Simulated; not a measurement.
Values are calculated unless marked as measured or tabulated.
Neutral roentgenium, 111 electrons, occupied as [Rn] 5f14 6d10 7s1 (a chosen configuration; the ground configuration is not known).

Code: a radial shooting solver on a logarithmic mesh with Libxc functionals. Model: scalar-relativistic Kohn-Sham, LDA (Slater exchange, Perdew-Wang correlation), spin-unpolarised, spherical densities, finite nucleus; Fermi nuclear charge, rms radius 6.05 fm (estimated from 0.836 A^(1/3) + 0.57 fm).

Energy parts (eV):
part                       energy
total                 -1245180.87
kinetic                1633980.49
electron-nucleus      -3306968.33
Hartree                 445484.96
exchange-correlation    -17677.98

Orbitals (lengths in bohr, moments of r in powers of bohr; <r^-3> diverges for s and p1/2):
orbital,occ.,eigenvalue (eV),<r>,<r^-3>
1s,2,-187345.5,0.009989,-
2s,2,-37959.98,0.04193,-
2p,6,-28727.09,0.04206,111100
3s,2,-10140.45,0.1094,-
3p,6,-7673.996,0.1187,29110
3d,10,-6143.433,0.1095,2591
4s,2,-2873.294,0.2334,-
4p,6,-2074.811,0.2613,8412
4d,10,-1492.705,0.2699,705.2
4f,14,-947.5977,0.2564,165.5
5s,2,-732.9736,0.4611,-
5p,6,-467.1982,0.5330,2395
5d,10,-256.2461,0.6028,176.2
6s,2,-126.3458,0.9502,-
5f,14,-63.3048,0.7302,29.34
6p,6,-56.4613,1.197,461.0
7s,1,-8.6135,2.568,-
6d,10,-6.6139,1.860,16.89
7p,0,-0.8992,4.768,18.13

The highest occupied level is 6d at -6.614 eV. The electron density at the nucleus is 3.678e+07 e/bohr^3 (large components only).

Timing: the run behind this needed 0.22 s on one thread (processor not recorded).
